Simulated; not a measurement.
Basis sets compared for (H2In-mu-OEt)2 (C₄H₁₄In₂O₂). The state is a singlet with charge 0. Geometry PBE-D4/def2-SVP. The program on 2 threads of AMD EPYC 7R13 on a shared host and a share (18 GiB) of an NVIDIA H100 80GB HBM3; times are rough, and most runs start from earlier orbitals.

```tsv
atom	x (Å)	y (Å)	z (Å)
In1	-1.420	-0.639	-0.886
H2	-1.476	-1.545	-2.354
H3	-2.578	0.009	0.235
O4	0.097	0.933	-1.192
C5	-0.247	2.301	-0.996
C6	0.879	3.220	-1.450
In7	1.793	0.068	-0.077
H8	2.861	-0.625	-1.241
H9	1.954	0.986	1.389
O10	0.244	-1.455	0.307
C11	0.007	-1.929	1.628
C12	-0.948	-3.115	1.621
H13	-1.168	2.528	-1.582
H14	-0.495	2.507	0.074
H15	1.801	3.046	-0.853
H16	0.600	4.285	-1.324
H17	1.122	3.045	-2.517
H18	0.977	-2.240	2.080
H19	-0.400	-1.118	2.282
H20	-1.112	-3.502	2.647
H21	-1.942	-2.824	1.215
H22	-0.549	-3.937	0.995
```

In the def2 sets In takes a core potential; there is no spin–orbit coupling.

Binding counts from free atoms (In doublet, H doublet, O triplet, C triplet) in the same basis, without a counterpoise term.

```tsv
level	functions	energy (Eh)	HOMO (eV)	LUMO (eV)	binding per atom (eV)	wall time
PBE-D4/def2-SVP	206	-690.9768	-5.98	-1.15	3.63	3.6 s
PBE0-D4/def2-SVP	206	-691.0121	-7.58	-0.38	3.58	4.4 s
```

**Question.** Estimate the rows for PBE-D4/def2-TZVP (with forces), PBE0-D4/def2-TZVP (with forces).

**Answer.** 
```tsv
level	functions	energy (Eh)	HOMO (eV)	LUMO (eV)	binding per atom (eV)	wall time
PBE-D4/def2-TZVP (with forces)	370	-691.3450	-6.12	-1.33	3.60	6.5 s
PBE0-D4/def2-TZVP (with forces)	370	-691.3715	-7.66	-0.59	3.55	6.5 s
```
